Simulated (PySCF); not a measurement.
## Telling isomers of C2H12O2Si4 apart by NMR

Method: shielding tensors at PBE0/pcSseg-1 (GIAO), GFN2-xTB geometry, in PySCF 2.14 (one averaged value for each set of equivalent atoms, gas phase, relativity neglected, a single conformation).

References, each an isolated molecule treated in the same way: ¹H (σ = 31.72 ppm) and ¹³C (σ = 186.93 ppm) vs TMS. Where no couplings were computed, multiplicities follow the n + 1 count of equivalent neighbours, and m marks all less simple cases (inequivalent or close neighbours, rings, F or P nearby). Shifts are as computed. Against solution values, carbons near 30 ppm lie about +3 ppm off and those near 130 ppm about +5 ppm. Of 1211 compounds with measured shifts, 218 miss one by over three times the rms of a fit or turn the order of signals round; such compounds aren't used in these exercises.

(1) Tabulate the signals of `C[SiH](C)O[SiH]1[SiH2]O[SiH2]1`, `O=CCO[Si]([SiH3])([SiH3])[SiH3]`, `O=CC([SiH3])([SiH3])[SiH2]O[SiH3]`, `C=C[Si@H]([SiH3])O[SiH2]O[SiH3]` and their relative energies.

(2) What is the quickest way to tell C[SiH](C)O[SiH]1[SiH2]O[SiH2]1 from O=CC([SiH3])([SiH3])[SiH2]O[SiH3]?

(3) What is the quickest way to tell O=CC([SiH3])([SiH3])[SiH2]O[SiH3] from C=C[Si@H]([SiH3])O[SiH2]O[SiH3]?

(4) What is the quickest way to tell O=CCO[Si]([SiH3])([SiH3])[SiH3] from O=CC([SiH3])([SiH3])[SiH2]O[SiH3]?

Results:

(1) 
| SMILES | carbon types | δC | δH | E rel. (kcal/mol) |
| --- | --- | --- | --- | --- |
| C[SiH](C)O[SiH]1[SiH2]O[SiH2]1 | 2×CH3 | 1.6 | 6.80 (m, 1H), 6.02 (m, 2H), 5.80 (m, 2H), 5.30 (sept, 1H), 0.24 (d, 6H) | 0.0 |
| O=CCO[Si]([SiH3])([SiH3])[SiH3] | 1×CH 1×CH2 | 212.0, 73.8 | 10.05 (t, 1H), 3.85 (d, 2H), 3.68 (s, 9H) | 97.9 |
| O=CC([SiH3])([SiH3])[SiH2]O[SiH3] | 1×C 1×CH | 209.4, 37.4 | 9.94 (s, 1H), 5.22 (s, 2H), 5.05 (s, 3H), 4.07 (s, 6H) | 60.5 |
| C=C[Si@H]([SiH3])O[SiH2]O[SiH3] | 1×CH 1×CH2 | 150.4, 141.4 | 6.86 (m, 1H), 6.43 (m, 1H), 6.07 (m, 1H), 5.89 (m, 1H), 5.27 (s, 3H), 4.97 (m, 1H), 4.90 (m, 1H), 3.57 (d, 3H) | 20.1 |

Energies are electronic energies at PBE0/pcSseg-1 on these geometries, without zero-point or thermal terms, each for the one conformer computed, which needn't be the lowest.

(2) Count the carbon signals: 1 against 2. The first has a methyl carbon bonded to Si (CH3) at 1.6 ppm, the second an aldehyde carbonyl carbon (CH) at 209.4 ppm. In the proton spectra the most deshielded non-exchanging signals are 6.80 (m, 1H) and 9.94 (s, 1H).

(3) Both give the same number of carbon signals, but DEPT or the intensities differ. The first has a fully substituted sp3 carbon bonded to 3 Si, α to a carbonyl (C) at 37.4 ppm, the second a terminal =CH2 carbon at 141.4 ppm. Their most deshielded carbons lie at 209.4 and 150.4 ppm. In the proton spectra the most deshielded non-exchanging signals are 9.94 (s, 1H) and 6.86 (m, 1H).

(4) Both give the same number of carbon signals, but DEPT or the intensities differ. The first has an sp3 CH2 bonded to O, α to a carbonyl at 73.8 ppm, the second a fully substituted sp3 carbon bonded to 3 Si, α to a carbonyl (C) at 37.4 ppm. Their most deshielded carbons lie at 212.0 and 209.4 ppm.

Cost: 4 timed runs behind this (PBE0/pcSseg-1 NMR shielding; inputs of 20 atoms) needed 44 s to 3.3 min of wall time each, on one thread of various AMD EPYC, Arm Neoverse and Intel Xeon processors. The hosts were shared, so the times are rough.
